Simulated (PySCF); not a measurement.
Members of one series of related molecules.

All values: PBE0/pcSseg-1 (PySCF) at GFN2-xTB geometries, gas phase, one conformer each.

**Question.** Rank by HOMO–LUMO gap, lowest first.
A. `C=C(C=C(C)C)C(C)=S`
B. `[H]/N=C/C(=C)C=C(C)C`
C. `C=C(C=C(C)C)C[SiH3]`
D. `C=C(C=C(C)C)O[SiH3]`

**Answer.** A (3.64 eV), B (5.33 eV), D (5.68 eV), C (6.01 eV).

**Question.** Rank by LUMO energy, highest first.
A. `[H]/N=C/C(=C)C=C(C)C`
B. `C=C(C=C(C)C)O[SiH3]`
C. `C=C(C=C(C)C)C(C)=S`

**Answer.** B (-0.42 eV), A (-1.17 eV), C (-2.51 eV).

**Question.** Rank by the highest Hirshfeld charge on any atom, highest value first.
A. `C(C(O[SiH3])=C)=C(C)C`
B. `C(C(=C)C=C(C)C)[SiH3]`
C. `C=C(C=C(C)C)C(C)=S`
D. `C(C(/C=N/[H])=C)=C(C)C`

**Answer.** A (+0.391 e), B (+0.317 e), D (+0.114 e), C (+0.053 e).

All values together:

| SMILES | formula | μ (D) | HOMO (eV) | LUMO (eV) | lowest IAO charge (e) | highest IAO charge (e) | lowest Hirshfeld charge (e) | highest Hirshfeld charge (e) |
| --- | --- | --- | --- | --- | --- | --- | --- | --- |
| C=C(C=C(C)C)O[SiH3] | C6H12OSi | 0.48 | -6.11 | -0.42 | -0.593 (O) | +0.867 (Si) | -0.172 (O) | +0.391 (Si) |
| C=C(C=C(C)C)C(C)=S | C8H12S | 2.91 | -6.15 | -2.51 | -0.436 (C) | +0.169 (H) | -0.124 (C) | +0.053 (H) |
| [H]/N=C/C(=C)C=C(C)C | C7H11N | 1.48 | -6.50 | -1.17 | -0.442 (N) | +0.254 (H) | -0.217 (N) | +0.114 (H) |
| C=C(C=C(C)C)C[SiH3] | C7H14Si | 0.86 | -6.37 | -0.35 | -0.534 (C) | +0.610 (Si) | -0.154 (C) | +0.317 (Si) |

Conformers: `[CH2:1]=[C:2]([CH:3]=[C:4]([CH3:5])[CH3:6])[O:7][SiH3:8]` with C1–C2–C3–C4 180°, C1–C2–O7–Si8 -1°; `[CH2:1]=[C:2]([CH:3]=[C:4]([CH3:5])[CH3:6])[C:7]([CH3:8])=[S:9]` with C1–C2–C3–C4 47°, C1–C2–C7–C8 9°; `[H]/[N:4]=[CH:3]/[C:2](=[CH2:1])[CH:5]=[C:6]([CH3:7])[CH3:8]` with C1–C2–C3–N4 175°, C1–C2–C5–C6 39°; `[CH2:1]=[C:2]([CH:3]=[C:4]([CH3:5])[CH3:6])[CH2:7][SiH3:8]` with C1–C2–C3–C4 -44°, C1–C2–C7–Si8 -97°.

Time and hardware: 4 timed runs behind this (PBE0/pcSseg-1 NMR shielding; inputs of 19 to 22 atoms) took 55 s to 2.3 min of wall time each, on one thread of Intel Xeon at 2.5 GHz or Intel Xeon at 2.7 GHz. The hosts were shared, so the times are rough.
